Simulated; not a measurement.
Reactions of `[SiH3][SiH2][O][GeH3]`.

Program: an electronic-structure code. Geometries: PBE0-D4/def2-TZVP. ΔE: electronic, gas phase. CCSD(T)/CBS is the MP2 limit (def2-TZVPP, def2-QZVPP) plus CCSD(T) − MP2 in def2-TZVPP, frozen cores. This one scheme is used for every species. Double bonds are as drawn, so ΔE can hold a change between cis and trans. Functionals use def2-TZVPP. B3LYP here is the variant with VWN-RPA as its local correlation; programs differ in this. For Ge, Se outer-core shells are correlated without core-valence functions, which leaves a few kJ/mol of doubt a bond. Scalar relativity is left out up to krypton. Each species was taken in one conformer, which may not be the lowest.

```
                                                                                                reaction  CCSD(T)/CBS(def2) (kJ/mol)
                     `[SiH3][SiH2][O][GeH3]` + `C=C(C)[SiH3]` → `C=C([SiH3])[SiH2][SiH3]` + `C[O][GeH3]`                         154
                                        `[SiH3][SiH2][O][GeH3]` + `BO` → `O[BH][GeH3]` + `O[SiH2][SiH3]`                          47
                                `[SiH3][SiH2][O][GeH3]` + `C[SeH]` → `[SiH3][SiH2]C[SeH]` + `[OH][GeH3]`                           ?
                           `[SiH3][SiH2][O][GeH3]` + `BS[SiH2]C` → `BS[SiH2][SiH2][SiH3]` + `C[O][GeH3]`                           ?
                                                       `[SiH3][SiH2][O][GeH3]` → `[SiH3][O][GeH2][SiH3]`                         -20
                         `[SiH3][SiH2][O][GeH3]` + `C[SiH2]BCl` → `[SiH3][SiH2]BCl` + `C[SiH2][O][GeH3]`                         -23
                     `[SiH3][SiH2][O][GeH3]` + `C/C(Cl)=C/F` → `C/C(Cl)=C(\F)[SiH3]` + `[SiH3][O][GeH3]`                           ?
`[SiH3][SiH2][O][GeH3]` + `[OH][Al]([OH])[O][SiH3]` → `[OH][Al]([O][SiH3])[O][SiH3]` + `[SiH3][O][GeH3]`                        -112
                                                  `[SiH3][SiH2][O][GeH3]` → `[SiH3][O][GeH3]` + `[SiH2]`                         231
             `[SiH3][SiH2][O][GeH3]` + `CN([SiH3])[SiH3]` → `C[N]([SiH3])[GeH3]` + `[SiH3]O[SiH2][SiH3]`                         -24
```

(1) Fill in the missing values. (An estimate is asked.)

Largest T1 diagnostic: 0.015, for `BS[SiH2][SiH2][SiH3]`.

## Answers

(1) The calculation gave: `[SiH3][SiH2][O][GeH3]` + `C[SeH]` → `[SiH3][SiH2]C[SeH]` + `[OH][GeH3]`: +94.0 kJ/mol; `[SiH3][SiH2][O][GeH3]` + `BS[SiH2]C` → `BS[SiH2][SiH2][SiH3]` + `C[O][GeH3]`: +183.7 kJ/mol; `[SiH3][SiH2][O][GeH3]` + `C/C(Cl)=C/F` → `C/C(Cl)=C(\F)[SiH3]` + `[SiH3][O][GeH3]`: -2.2 kJ/mol.

Wall times of runs on species here (3 to 15 atoms): PBE0-D4/def2-TZVPP single point (25 runs), 0.25 to 20 s each on 2 to 8 threads, plus one NVIDIA H100 GPU for 2 of the runs; PBE0-D4/def2-TZVP relaxation (25 runs), 1.3 s to 3.1 min each on 2 to 8 threads, plus one NVIDIA H100 GPU for 4 of the runs; CCSD(T)/def2-QZVPP single point (5 runs), 2.1 to 37 s each on 2 to 4 threads, plus one NVIDIA H100 GPU for 2 of the runs; PBE0-D4/def2-TZVP vibrational analysis (20 runs), 0.9 s to 9.5 min each on 2 to 8 threads. They ran on various AMD EPYC, Arm Neoverse and Intel Xeon processors (where recorded). Some hosts and some GPUs were shared, and the program was a development build.
